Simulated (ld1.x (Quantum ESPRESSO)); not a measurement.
## Pseudopotential generation for boron: ultrasoft, BP86, scalar-relativistic.

Input for ld1.x (Quantum ESPRESSO) 7.5:

```
&input
   title='B', zed=5., rel=1, dft='BP', iswitch=3,
   config='[He] 2s1.75 2p1.25',
   nld=2, rlderiv=3.35, eminld=-3.0, emaxld=5.0, deld=0.02
 /
 &inputp
   pseudotype=3, tm=.true., lloc=-1, rcloc=1.15,
   nlcc=.false.,
   which_augfun='PSQ', rmatch_augfun_nc=.true.,
   file_pseudopw='B.UPF', file_wfcaegen='ae.wfc', file_wfcncgen='nc.wfc', file_beta='beta', file_chi='chi', file_wfcusgen='us.wfc'
 /
4
2S  1  0   1.75   0.00  1.20  1.35  0.0
2S  1  0   0.00  -0.25  1.20  1.35  0.0
2P  2  1   1.25   0.00  2.75  3.10  0.0
2P  2  1   0.00   2.95  2.75  3.10  0.0
 &test
   configts(1)='2s1.75 2p1.25'
 /
```

Command:

```bash
ld1.x < B.in > B.out
```

Resulting log (shortened: banner, matrices, multipoles, cross overlaps and the repeated all-electron block are left out):

```
Program LD1 v.7.5
     --------------------------- All-electron run ----------------------------

     B
     scalar relativistic calculation

     atomic number is  5.00
     dft =BP   lsd =0 sic =0 latt =0  beta=0.20 tr2=1.0E-14
     Exchange-correlation= BP
                           (   1   1   1   1   0   0   0)
     mesh =1059 r(mesh) = 101.04461 a.u. xmin = -7.00 dx = 0.01250
     1 Ry =  13.60569312 eV, c = 137.03599908

     n l     nl                  e(Ry)          e(Ha)          e(eV)
     1 0     1S 1( 2.00)       -13.3192        -6.6596      -181.2169
     2 0     2S 1( 1.75)        -0.7114        -0.3557        -9.6792
     2 1     2P 1( 1.25)        -0.2807        -0.1404        -3.8198

     final scf error:  2.0E-15 reached in  22 iterations

     Etot =     -49.178437 Ry,     -24.589218 Ha,    -669.106718 eV

     Ekin =      49.001177 Ry,      24.500589 Ha,     666.694978 eV
     Encl =    -113.577407 Ry,     -56.788703 Ha,   -1545.299340 eV
     Eh   =      23.054227 Ry,      11.527113 Ha,     313.668733 eV
     Exc  =      -7.656434 Ry,      -3.828217 Ha,    -104.171090 eV

     normalization and overlap integrals

     s(1S/1S) =  1.000000  <r> =   0.3289  <r2> =    0.1470  r(max) =   0.2103
     s(2S/2S) =  1.000000  <r> =   1.9495  <r2> =    4.5841  r(max) =   1.5152
     s(2P/2P) =  1.000000  <r> =   2.2797  <r2> =    6.7153  r(max) =   1.5731

     ------------------------ End of All-electron run ------------------------

     --------------------- Generating US pseudopotential ---------------------

      Generating local potential from pseudized AE potential:
      Matching radius rcloc =   1.1500

      Local pseudo, rcloc= 1.151 Estimated cut-off energy=    17.65 Ry
      Wfc-us  2S rcutus= 1.337  Estimated cut-off energy=    24.15 Ry
      Wfc-us  2S rcutus= 1.337  Estimated cut-off energy=    24.85 Ry
      Wfc-us  2P rcutus= 3.129  Estimated cut-off energy=     8.15 Ry
      Wfc-us  2P rcutus= 3.129  Estimated cut-off energy=    11.35 Ry

     Q pseudized with Bessel functions
     Expected ecutrho=     123.6331 due to l1=  0   l2=  1

     ------------------- End of pseudopotential generation -------------------

     Computing logarithmic derivative in   3.35124
     Computing logarithmic derivative in   3.35124
     Computing the partial wave expansion
     R is outside the sphere for l=    0 j= 0.00
     R is outside the sphere for l=    0 j= 0.00
     R is outside the sphere for l=    1 j= 0.00
     R is outside the sphere for l=    1 j= 0.00

     ---------------------- Testing the pseudopotential ----------------------

     B
     scalar relativistic calculation

     atomic number is  5.00   valence charge is  3.00
     dft =BP   lsd =0 sic =0 latt =0  beta=0.20 tr2=1.0E-14
     mesh =1059 r(mesh) = 101.04461 xmin = -7.00 dx = 0.01250

     n l     nl             e AE (Ry)        e PS (Ry)    De AE-PS (Ry)
     1 0     2S   1( 1.75)       -0.71141       -0.71141        0.00000
     2 1     2P   1( 1.25)       -0.28075       -0.28075        0.00000

     eps = 6.1E-15  iter =  5

     Etot =     -49.178437 Ry,     -24.589218 Ha,    -669.106718 eV
     Etotps =    -5.212988 Ry,      -2.606494 Ha,     -70.926321 eV

     Ekin =       1.761054 Ry,       0.880527 Ha,      23.960363 eV
     Encl =     -11.625961 Ry,      -5.812981 Ha,    -158.179259 eV
     Ehrt =       4.085080 Ry,       2.042540 Ha,      55.580340 eV
     Ecxc =      -1.656483 Ry,      -0.828242 Ha,     -22.537602 eV
     Epseu=       2.223322 Ry,       1.111661 Ha,      30.249837 eV

     ---------------------- End of pseudopotential test ----------------------
```

Generation and configuration tests took about 1.1 s on one core of a shared server CPU.

Transferability test of the new file with ld1.x, input:

```
&input
   title='B', zed=5., rel=1, dft='BP', iswitch=2,
   config='[He] 2s1.75 2p1.25'
 /
 &test
   file_pseudo='B.UPF', nconf=8,
   configts(1)='2s1.75 2p1.25',
   configts(2)='2s2 2p1',
   configts(3)='2s2 2p0',
   configts(4)='2s1 2p0',
   configts(5)='2s2 2p0.5',
   configts(6)='2s0 2p3',
   configts(7)='2s1 2p2',
   configts(8)='2s1 2p1'
 /
```

```bash
ld1.x < B.test.in > B.test.out
```

Pseudopotential blocks of its output, shortened (energy terms left out; the distinct warnings before each block abridged to one line each):

```
     ---------------------- Testing the pseudopotential ----------------------

     n l     nl             e AE (Ry)        e PS (Ry)    De AE-PS (Ry)
     1 0     2S   1( 1.75)       -0.71141       -0.71141        0.00000
     2 1     2P   1( 1.25)       -0.28075       -0.28075        0.00000

     eps = 7.0E-16  iter =  5

     Etot =     -49.178437 Ry,     -24.589218 Ha,    -669.106717 eV
     Etotps =    -5.212988 Ry,      -2.606494 Ha,     -70.926320 eV

     ---------------------- End of pseudopotential test ----------------------

          ---------------------- Testing the pseudopotential ----------------------

     n l     nl             e AE (Ry)        e PS (Ry)    De AE-PS (Ry)
     1 0     2S   1( 2.00)       -0.70167       -0.70589        0.00422
     2 1     2P   1( 1.00)       -0.27141       -0.27313        0.00172

     eps = 3.7E-15  iter =  9

     Etot =     -49.286054 Ry,     -24.643027 Ha,    -670.570922 eV
     Etotps =    -5.320911 Ry,      -2.660455 Ha,     -72.394681 eV
     dEtot_ae =      -0.107617 Ry
     dEtot_ps =      -0.107923 Ry,   Delta E=       0.000305 Ry

     ---------------------- End of pseudopotential test ----------------------

          ---------------------- Testing the pseudopotential ----------------------

     n l     nl             e AE (Ry)        e PS (Ry)    De AE-PS (Ry)
     1 0     2S   1( 2.00)       -1.44056       -1.47507        0.03451  !
     2 1     2P   1( 0.00)       -0.98495       -1.02672        0.04177  !

     eps = 6.9E-15  iter = 13

     Etot =     -48.677094 Ry,     -24.338547 Ha,    -662.285605 eV
     Etotps =    -4.692750 Ry,      -2.346375 Ha,     -63.848120 eV
     dEtot_ae =       0.501342 Ry
     dEtot_ps =       0.520238 Ry,   Delta E=      -0.018896 Ry

     ---------------------- End of pseudopotential test ----------------------

          Warning: n=2, l=1 expected 0 nodes, found 1
     ---------------------- Testing the pseudopotential ----------------------

     n l     nl             e AE (Ry)        e PS (Ry)    De AE-PS (Ry)
     1 0     2S   1( 1.00)       -2.31860       -2.36012        0.04151  !
     2 1     2P   1( 0.00)       -1.87071       -1.95627        0.08556  !

     eps = 9.7E-15  iter = 20

     Etot =     -46.802423 Ry,     -23.401211 Ha,    -636.779399 eV
     Etotps =    -2.779358 Ry,      -1.389679 Ha,     -37.815095 eV
     dEtot_ae =       2.376014 Ry
     dEtot_ps =       2.433630 Ry,   Delta E=      -0.057616 Ry

     ---------------------- End of pseudopotential test ----------------------

          ---------------------- Testing the pseudopotential ----------------------

     n l     nl             e AE (Ry)        e PS (Ry)    De AE-PS (Ry)
     1 0     2S   1( 2.00)       -1.04585       -1.06026        0.01441  !
     2 1     2P   1( 0.50)       -0.59939       -0.61696        0.01757  !

     eps = 8.3E-15  iter = 18

     Etot =     -49.070991 Ry,     -24.535495 Ha,    -667.644841 eV
     Etotps =    -5.101649 Ry,      -2.550824 Ha,     -69.411465 eV
     dEtot_ae =       0.107446 Ry
     dEtot_ps =       0.111340 Ry,   Delta E=      -0.003894 Ry

     ---------------------- End of pseudopotential test ----------------------

          ---------------------- Testing the pseudopotential ----------------------

     n l     nl             e AE (Ry)        e PS (Ry)    De AE-PS (Ry)
     1 0     2S   1( 0.00)       -0.76761       -0.74159       -0.02602  !
     2 1     2P   1( 3.00)       -0.33500       -0.32316       -0.01184  !

     eps = 9.3E-15  iter = 11

     Etot =     -48.422867 Ry,     -24.211433 Ha,    -658.826667 eV
     Etotps =    -4.469801 Ry,      -2.234901 Ha,     -60.814744 eV
     dEtot_ae =       0.755570 Ry
     dEtot_ps =       0.743187 Ry,   Delta E=       0.012383 Ry

     ---------------------- End of pseudopotential test ----------------------

          ---------------------- Testing the pseudopotential ----------------------

     n l     nl             e AE (Ry)        e PS (Ry)    De AE-PS (Ry)
     1 0     2S   1( 1.00)       -0.73775       -0.72620       -0.01155  !
     2 1     2P   1( 2.00)       -0.30609       -0.30068       -0.00541  !

     eps = 8.6E-15  iter = 11

     Etot =     -48.855044 Ry,     -24.427522 Ha,    -664.706733 eV
     Etotps =    -4.891997 Ry,      -2.445999 Ha,     -66.559012 eV
     dEtot_ae =       0.323393 Ry
     dEtot_ps =       0.320991 Ry,   Delta E=       0.002402 Ry

     ---------------------- End of pseudopotential test ----------------------

          ---------------------- Testing the pseudopotential ----------------------

     n l     nl             e AE (Ry)        e PS (Ry)    De AE-PS (Ry)
     1 0     2S   1( 1.00)       -1.44861       -1.44355       -0.00506  !
     2 1     2P   1( 1.00)       -0.99508       -1.01571        0.02063  !

     eps = 9.1E-15  iter = 12

     Etot =     -48.222548 Ry,     -24.111274 Ha,    -656.101196 eV
     Etotps =    -4.257445 Ry,      -2.128722 Ha,     -57.925486 eV
     dEtot_ae =       0.955888 Ry
     dEtot_ps =       0.955544 Ry,   Delta E=       0.000344 Ry

     ---------------------- End of pseudopotential test ----------------------
```
